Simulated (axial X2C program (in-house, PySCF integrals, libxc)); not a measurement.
**Excited states of RaCl⁺ by EOM-EE-CCSD**

Calculated with an in-house all-electron X2C program for linear molecules (integrals from PySCF): two-component X2C with atomic mean-field Coulomb and Gaunt terms, Gaussian nuclei, basis Ra dyall-acv3z, Cl dyall-av3z with contracted cores.

R = 2.668 Å (near the PBE0 minimum at charge 1 of the determinant lowest at the starting distance; the state shown can have its own minimum elsewhere).

Hartree–Fock spinors of RaCl⁺ (one of each Kramers pair; a window near the gap, which can cut inner shells):

```
  ω  occupied  ε (eV)                    character
1/2       yes  -30.79  53% Ra p, 40% Cl s, 3% Ra d
3/2       yes  -25.38                     98% Ra p
1/2       yes  -25.13   85% Ra p, 5% Cl s, 5% Cl p
1/2       yes  -15.12   81% Cl p, 8% Ra d, 5% Ra p
1/2       yes  -15.01   89% Cl p, 6% Ra d, 4% Ra f
3/2       yes  -14.91   88% Cl p, 6% Ra d, 4% Ra f
1/2        no   -4.48  76% Ra s, 12% Ra p, 5% Ra d
1/2        no   -3.08           66% Ra p, 31% Ra d
3/2        no   -2.90           67% Ra p, 31% Ra d
1/2        no   -2.79           50% Ra p, 43% Ra d
3/2        no   -2.68                     98% Ra d
5/2        no   -2.65                     98% Ra d
```

Vertical excitation energies from the closed-shell determinant state of RaCl⁺:

```
 Ω  excitation (eV)   cm⁻¹  hole of the leading pair    particle of the leading pair  weight of the pair (for Ω = 0 its time-reversed partner can hold as much again)  singles weight
 2            5.176  41749                 88% Cl pπ  74% Ra sσ, 11% Ra dσ, 6% Cl pσ                                                                             0.93            0.93
 1            5.193  41886                 88% Cl pπ  74% Ra sσ, 11% Ra dσ, 6% Cl pσ                                                                             0.88            0.93
0⁻            5.236  42231       80% Cl pσ, 8% Ra dσ  75% Ra sσ, 10% Ra dσ, 6% Cl pσ                                                                             0.47            0.93
 1            5.238  42248       80% Cl pσ, 8% Ra dσ  75% Ra sσ, 10% Ra dσ, 6% Cl pσ                                                                             0.93            0.93
0⁻            5.267  42484                 88% Cl pπ  74% Ra sσ, 11% Ra dσ, 6% Cl pσ                                                                             0.46            0.93
0⁺            5.267  42485                 89% Cl pπ  74% Ra sσ, 11% Ra dσ, 6% Cl pσ                                                                             0.46            0.93
 1            5.298  42727                 88% Cl pπ  74% Ra sσ, 11% Ra dσ, 6% Cl pσ                                                                             0.88            0.93
0⁺            5.321  42917       81% Cl pσ, 8% Ra dσ            73% Ra sσ, 13% Ra dσ                                                                             0.46            0.93
 3            6.862  55342                 88% Cl pπ                       93% Ra dδ                                                                             0.92            0.93
 2            6.873  55434       81% Cl pσ, 9% Ra dσ             87% Ra dδ, 8% Ra dπ                                                                             0.86            0.93
```

This point took 81 s on 1 thread of Arm Neoverse V2 (shared host).

Reference electrons by ω block (each with its −ω partner): 1/2: 31, 3/2: 15, 5/2: 5, 7/2: 1. 16 electrons of RaCl⁺ correlated (inner shells frozen), 88 natural virtual spinors (a truncated set); levels can be off by some tenths of an eV. Roots sought by Ω: (0: 5, 1: 4, 2: 3, 3: 1); the list ends where they run out and leaves out roots under 60 % singles weight. The solver can skip a root, and states that need a further excitation, which the method places far too high, are missing though they may lie low or lowest. T1 of the reference 0.010 (Lee–Taylor). Some roots did not converge and are left out. Number of frozen shells: Ra 5 s, 4 p, 3 d, 1 f; Cl 2 s, 1 p.
